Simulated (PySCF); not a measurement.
Problem. What does the PBE0-D3(BJ)/def2-SVP structure of `[BH2-]([NH3+])C(F)(F)C#N` look like in three dimensions?

Solution. 
```xyz
12
C2H5BF2N2 angstrom
N      3.354   -0.234   -0.413
C      2.249   -0.374   -0.106
C      0.823   -0.499    0.240
F      0.705   -0.462    1.610
F      0.406   -1.762   -0.116
B     -0.133    0.615   -0.437
N     -1.585    0.189    0.125
H     -0.161    0.514   -1.649
H      0.109    1.734   -0.025
H     -2.319    0.813   -0.210
H     -1.809   -0.766   -0.164
H     -1.583    0.207    1.148
```

Orientation and origin are arbitrary. Atoms count from 1 in this order. N7 (nitrogen bonded to B and 3 H) is tetrahedral (angles from 107.4° to 111.8°). B6 (four-coordinate boron) is distorted tetrahedral (angles from 101.8° to 114.7°). Of the pairs four or more bonds apart, F5···H11 is among the closest relative to their van der Waals radii: 2.43 Å, 91 % of the sum of Bondi's values.

Bonds between heavy atoms (Å): N1≡C2 1.156, C2–C3 1.472, C3–F4 1.376, C3–F5 1.377, C3–B6 1.617, B6–N7 1.615.

Method: PBE0-D3(BJ)/def2-SVP geometry optimisation, gas phase (PySCF 2.14.0).

Point group: Cs (tolerance 0.08 Å). Stationary, but not proved a minimum. One conformer, not necessarily the lowest (C2–C3–B6–N7 180°).

Cost: the PBE0-D3(BJ)/def2-SVP geometry optimisation behind this (12 atoms in its input) took 32 s on one thread of Intel Xeon 6975P-C, with a peak memory of 0.52 GiB. The host was shared with other jobs.
